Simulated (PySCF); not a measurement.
**Quadrupole couplings in SMILES [Cl][Zr+2]12345678([Cl])(<-[cH]9[cH]->1[cH]->2[cH-]->3[cH]->49)<-[cH]1[cH]->5[cH]->6[cH-]->7[cH]->81, C₁₀H₁₀Cl₂Zr**

Geometry (Å), atoms numbered from 1 in this order:
```xyz
23

Zr    0.6935   -0.0010    0.0007
C    -1.3179    0.1874    1.4485
C    -0.4038    1.1824    1.8665
C     0.7199    0.5284    2.4316
C     0.5088   -0.8623    2.3410
C    -0.7413   -1.0789    1.7125
H    -2.3348    0.3625    1.1199
H    -0.5869    2.2512    1.8844
H     1.5529    1.0140    2.9269
H     1.1477   -1.6301    2.7603
H    -1.2338   -2.0389    1.6054
C    -1.1721   -0.6185   -1.5287
C     0.0104   -1.1637   -2.0764
C     0.8483   -0.0903   -2.4641
C     0.1783    1.1178   -2.1633
C    -1.0651    0.7948   -1.5757
H    -2.0595   -1.1803   -1.2622
H     0.1989   -2.2137   -2.2669
H     1.7964   -0.1800   -2.9833
H     0.5172    2.1126   -2.4278
H    -1.8559    1.5016   -1.3529
Cl    2.2956    1.6909    0.0135
Cl    2.3034   -1.6857   -0.0100
```

Level of theory for the field gradients with picture change: PBE/pcSseg-1 (x2c-TZVPall-2c with s functions decontracted on Zr), spin–orbit X2C-1e with SNSO screening, IEF-PCM dichloromethane, Gaussian nuclear model, GFN2-xTB geometry (PySCF 2.14 with density-fitted X2C routines). The geometry comes from tight binding, so the shape of the complex may be an artefact.

Quadrupole moments (barn): 91Zr -0.176, 35Cl -0.08165. Density functionals give field gradients at transition metals only roughly, most of all for d10 centres.

**Question.** Give Vzz, the asymmetry η and eQq/h.

**Answer.** 
```tsv
nucleus	atoms	Vzz (au)	η	eQq/h (MHz)
91Zr	Zr1	0.381	0.35	-15.75
35Cl	Cl22/Cl23	0.796	0.91	-15.27
```

**Question.** Where would the pure NQR of 35Cl at Cl22/Cl23 lie?

**Answer.** I = 3/2: ν = ½|eQq/h|(1 + η²/3)^½ = 9 MHz, an estimate for the free molecule; solids mostly lie some per cent lower.

**Question.** What do the heavy atoms' gradients become without picture change?

**Answer.** 
```
atoms  with picture change  without
  Zr1                0.381    0.410
```

Vzz in au. Without picture change the untransformed operator acts on decoupled orbitals, whose amplitude near the nucleus is too large.

Run time: the PySCF run behind this (23 atoms in its input) took 5.6 min (wall time) on one thread of Arm Neoverse V2, with a peak memory of 2.4 GiB. The host was shared, so the time is rough.
